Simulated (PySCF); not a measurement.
Cl4Se (SMILES Cl[Se](Cl)(Cl)Cl), singlet, at a GFN2-xTB geometry; HF/3-21G run with PySCF.

A correct input:

Input for PySCF:
```python
from pyscf import gto, scf

mol = gto.M(
    atom='''
Se   -0.003007    0.004701    0.442483
Cl    1.061722   -1.326566   -0.820968
Cl    1.812304    1.458836    0.396540
Cl   -1.050276    1.308670   -0.863321
Cl   -1.817736   -1.450343    0.402783
''',
    basis='3-21g',
    charge=0,
    spin=0,
    verbose=4,
)

mf = scf.RHF(mol)
mf.kernel()
```

It converges to -4217.53148 Eh.

Edit:
```diff
     atom='''
-Se   -0.003007    0.004701    0.442483
-Cl    1.061722   -1.326566   -0.820968
-Cl    1.812304    1.458836    0.396540
-Cl   -1.050276    1.308670   -0.863321
-Cl   -1.817736   -1.450343    0.402783
+Se   -0.00568227    0.00888453    0.83617202
+Cl    2.00636295   -2.50684660   -1.55140543
+Cl    3.42475876    2.75679963    0.74935226
+Cl   -1.98473364    2.47302811   -1.63143964
+Cl   -3.43502351   -2.74075021    0.76114876
 ''',
```

Q: What does the program do after this edit?

A: Coordinates in bohr were typed where the program reads ångström. The run doesn't converge: `SCF not converged.`.

Edit:
```diff
 mf = scf.RHF(mol)
+mf.max_cycle = 2
 mf.kernel()
```

Q: What happens when this is run?

A: max_cycle is too small for the SCF. The run doesn't converge: `SCF not converged.`.

Edit:
```diff
     charge=0,
-    spin=0,
+    spin=2,
 )
-mf = scf.RHF(mol)
+mf = scf.UHF(mol)
 mf.kernel()
```

Q: Predict the outcome of the edited job.

A: The spin was typed as 2, another state of the same parity. The run ends without an error, but with the wrong result: -4217.44623 Eh against -4217.53148 Eh for the correct input (53.49 kcal/mol). Signs: electrons (alpha, beta) 52, 50 in place of 51, 51; <S^2> 2.17 in place of 0.00.

Edit:
```diff
 mf = scf.RHF(mol)
+mf.max_cycles = 200
+mf.conv_tol = 1e-2
 mf.kernel()
```

Q: What happens when this is run?

A: mf.max_cycles is no attribute (max_cycle is), and conv_tol is loose. The run ends without an error and gives nearly the same energy, 98.5 µEh from the correct input's -4217.53148 Eh.
